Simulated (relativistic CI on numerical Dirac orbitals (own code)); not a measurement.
# Line list: Forbidden lines, Mc LXXXIX

These numbers are calculated, not measured: Dirac-Coulomb-Breit CI, KLI orbitals optimised for each configuration, a model potential for QED, unscaled Slater integrals (own radial code, finite nucleus).

Configuration list (outside the closed core [Ne]): 3s2.3p6.3d9, 3s2.3p5.3d10, 3s.3p6.3d10, 3s2.3p6.3d8.4s, 3s2.3p6.3d8.4p, 3s2.3p6.3d8.4d, 3s2.3p4.3d10.4s, 3s2.3p5.3d9.4s, 3s2.3p6.3d7.4s2, 3s2.3p6.3d8.4f, 3s2.3p4.3d10.4p, 3s2.3p6.3d7.4s.4p, 3s2.3p5.3d9.4p, 3s2.3p4.3d10.4d, 3s2.3p6.3d7.4s.4d, 3s2.3p6.3d8.5s. Levels of other configurations are missing.

```csv
λ vac (nm),Lower,Upper,Type,A (s⁻¹),gf,Branching (%)
0.20323,3s2.3p6.3d9 2D_5/2 [1],3s2.3p6.3d8.4d 2D_5/2 [92],E2,3.55e+11,1.32e-03,11.0
0.20413,3s2.3p6.3d9 2D_3/2 [2],3s2.3p6.3d8.4d 2F_7/2 [168],E2,4.57e+11,2.28e-03,15.4
0.20421,3s2.3p6.3d9 2D_5/2 [1],3s2.3p6.3d8.4d 2P_3/2 [88],E2,8.58e+11,2.14e-03,25.7
0.20424,3s2.3p6.3d9 2D_3/2 [2],3s2.3p6.3d8.4d 2D_5/2 [166],E2,6.69e+11,2.51e-03,20.3
0.20455,3s2.3p6.3d9 2D_5/2 [1],3s2.3p6.3d8.4d 2F_7/2 [85],E2,3.62e+11,1.82e-03,13.6
0.20465,3s2.3p6.3d9 2D_3/2 [2],3s2.3p6.3d8.4d 4D_7/2 [162],E2,1.97e+11,9.91e-04,7.7
0.20472,3s2.3p6.3d9 2D_5/2 [1],3s2.3p6.3d8.4d 2D_5/2 [84],E2,3.94e+11,1.49e-03,14.0
0.20490,3s2.3p6.3d9 2D_5/2 [1],3s2.3p6.3d8.4d 2G_9/2 [83],E2,6.24e+11,3.93e-03,21.1
0.20495,3s2.3p6.3d9 2D_3/2 [2],3s2.3p6.3d8.4d 2D_3/2 [159],E2,3.68e+11,9.28e-04,13.6
0.20521,3s2.3p6.3d9 2D_5/2 [1],3s2.3p6.3d8.4d 2P_3/2 [80],E2,3.83e+11,9.66e-04,14.0
0.21951,3s2.3p6.3d9 2D_5/2 [1],3s2.3p5.3d9.4p 2P_1/2 [62],E2,8.38e+11,1.21e-03,7.5
0.21953,3s2.3p6.3d9 2D_5/2 [1],3s2.3p5.3d9.4p 2D_3/2 [61],E2,3.76e+11,1.09e-03,3.7
0.22030,3s2.3p6.3d9 2D_5/2 [1],3s2.3p5.3d9.4p 2F_7/2 [60],E2,6.73e+11,3.92e-03,4.3
0.22052,3s2.3p6.3d9 2D_5/2 [1],3s2.3p5.3d9.4p 4P_5/2 [59],E2,3.39e+11,1.48e-03,3.1
0.22061,3s2.3p6.3d9 2D_3/2 [2],3s2.3p5.3d9.4p 2G_7/2 [109],E2,7.65e+11,4.47e-03,6.8
0.22123,3s2.3p6.3d9 2D_3/2 [2],3s2.3p5.3d9.4p 4F_5/2 [106],E2,5.26e+11,2.32e-03,4.6
0.22143,3s2.3p6.3d9 2D_5/2 [1],3s2.3p5.3d9.4p 2F_5/2 [57],E2,4.69e+11,2.07e-03,6.5
0.22145,3s2.3p6.3d9 2D_5/2 [1],3s2.3p5.3d9.4p 2P_3/2 [56],E2,3.69e+11,1.09e-03,4.6
0.22210,3s2.3p6.3d9 2D_5/2 [1],3s2.3p5.3d9.4p 2G_9/2 [53],E2,7.50e+11,5.55e-03,19.0
0.29722,3s2.3p6.3d9 2D_5/2 [1],3s2.3p6.3d8.4s 2F_7/2 [5],E2,2.23e+11,2.36e-03,100.0
```

Terms are leading LS components. Brackets give the number of a level in order of energy, since labels repeat. The list gives strong lines, with weight on those to low levels, among the lowest 200 of 933 levels, so that lines to higher ones, which can be the strongest, are missing. Levels whose partners in the same complex of configurations lie outside the list can be far off, and so can their lines. Rates are taken at the computed energies, electric ones in the length gauge.

At this charge energies of transitions that change n are usually good to better than 1 %, and those within a shell (Δn = 0) to a few per cent.

LS names give the leading component of a level, which can be under half, so a name can repeat, a term be missing and a line seem to break the LS rules.

Run time: the calculation behind this took 0.89 s on one thread (processor not recorded).
